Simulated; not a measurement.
The phosphorus ion P3+, configuration [He] 2s1.75 2p6 3s2 4s0.25 (fractional occupations, a model configuration).

All-electron calculation, Dirac Kohn-Sham, exchange-only LDA, spin-unpolarised, spherical densities, finite nucleus; Fermi nuclear charge, rms radius 3.1889 fm. Program: a radial shooting solver on a logarithmic mesh with Libxc functionals.

Energy parts (hartree):
total: -335.82708
kinetic: 337.51674
electron-nucleus: -785.50010
Hartree: 131.71303
exchange: -19.55675

Orbitals (lengths in bohr, moments of r in powers of bohr):
| orbital | occ. | eigenvalue (hartree) | <r^4> |
|---|---|---|---|
| 1s1/2 | 2 | -78.00854 | 0.0005455 |
| 2s1/2 | 1.75 | -7.95600 | 0.1857 |
| 2p1/2 | 2 | -6.20523 | 0.1782 |
| 2p3/2 | 4 | -6.17083 | 0.1811 |
| 3s1/2 | 2 | -1.71633 | 14.74 |
| 3p1/2 | 0 | -1.33798 | 22.46 |
| 3p3/2 | 0 | -1.33424 | 22.68 |
| 3d3/2 | 0 | -0.82750 | 53.22 |
| 3d5/2 | 0 | -0.82731 | 53.27 |
| 4s1/2 | 0.25 | -0.66566 | 345.3 |

The highest occupied level is 4s1/2 at -18.114 eV. The configuration is held as typed, so some empty levels lie below it. The electron density at the nucleus is 2356 e/bohr^3.

Cost: the run behind this took 0.07 s (wall time) on one thread (processor not recorded).
